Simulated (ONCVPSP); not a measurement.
## What one change does to a pseudopotential (nobelium, ONCV)

```
Element                 : nobelium (No)
Generator               : ONCVPSP 4.0.1
Type                    : optimised norm-conserving Vanderbilt (ONCV)
Functional              : LDA (Perdew-Wang 92)
Relativity              : scalar-relativistic
Frozen core             : [Xe] 4f14 5d10
Valence charge          : 24
Reference configuration : 5f14 6s2 6p6 7s2
Partial waves           : 6s+7s: rc 1.80 bohr, ncon 3, nbas 7, qcut 5.2 1/bohr, 2 projectors; 6p: rc 1.85 bohr, ncon 4, nbas 8, qcut 8.2 1/bohr, 2 projectors, debl 0.9 Ha; d scattering state at 0.12 Ha: rc 1.50 bohr, ncon 4, nbas 8, qcut 7.5 1/bohr, 2 projectors, debl 1.9 Ha; 5f: rc 1.35 bohr, ncon 3, nbas 8, qcut 12.3 1/bohr, 2 projectors, debl 3.6 Ha
Local potential         : polynomial inside 1.30 bohr (lpopt 5, dvloc0 0 Ha)
Core correction         : Teter function, fcfact 3.25, rcfact 1.75
```

In the p channel the program set the typed energies aside and used -0.950, 0.250 Ha.

All-electron outer shells of the reference configuration (LDA (PZ), scalar-relativistic, ld1.x):

```
shell  level (eV)  outermost node (bohr)  outermost maximum (bohr)
   6s      -64.32                   0.64                      1.09
   6p      -25.85                   0.73                      1.35
   5f       -5.94                   0.36                      0.79
   7s       -4.35                   1.45                      3.08
```

Change: s: qcut 6.3.

Cutoffs: the cutoffs (Ha) at which the residual kinetic energy of the hardest occupied pseudo-wave falls to 1 and 0.1 mHa per electron; they do not see the model core or the augmentation charge, which bear on the density cutoff. Errors are all-electron minus pseudo energies relative to the spin-unpolarised reference configuration.

**Question.** What does the change do?

**Answer.** The potential gets neither clearly harder nor softer (61 Ha and 68 Ha → 61 Ha and 68 Ha); both files keep a bound ghost (d); of the 4 tests that both files solve, the error grows in 0 and shrinks in 1 by more than 15 % and 0.3 meV (median size 7.6 → 7.3 meV).

```tsv
quantity	base	changed
cutoff, loose	61 Ha	61 Ha
cutoff, tight	68 Ha	68 Ha
loose cutoff by channel	s 11 Ha, p 21 Ha, f 61 Ha	s 15 Ha, p 21 Ha, f 61 Ha
bound ghosts	d	d
GHOST(+) flags under 300 eV	s at 10.2 eV, p at 158.0 eV	s at 10.9 eV, p at 158.0 eV
error for 5f14 6s2 6p6 7s1, meV [ΔE 7.16 eV]	-5.3	-5.3
error for 5f14 6s2 6p6 7s0, meV [ΔE 20.37 eV]	-15	-15
error for 5f13 6s2 6p6 7s0, meV [ΔE 49.35 eV]	-2.3	+1.8
error for 5f14 6s2 6p6 7s0 7p1, meV [ΔE 12.07 eV]	-9.9	-9.3
s: phases at 1.83 bohr within 0.05 rad from the reference energy up to (Ha; the scan ends near 5)	0.3	0.4
p: phases at 1.88 bohr within 0.05 rad from the reference energy up to (Ha; the scan ends near 5)	3.3	3.3
d: phases at 1.52 bohr within 0.05 rad from the reference energy up to (Ha; the scan ends near 5)	to the end of the scan	to the end of the scan
f: phases at 1.37 bohr within 0.05 rad from the reference energy up to (Ha; the scan ends near 5)	to the end of the scan	to the end of the scan
rms error of d²Exc/dni dnj with the model core, mHa	2.12	1.95
```

 A true bound ghost makes a file unfit for plane-wave use even where its test errors are small: the radial tests pick states by their node count and pass the ghost by.

Run times: two timed runs behind this took 6 s of wall time each, on one thread (processor not recorded).
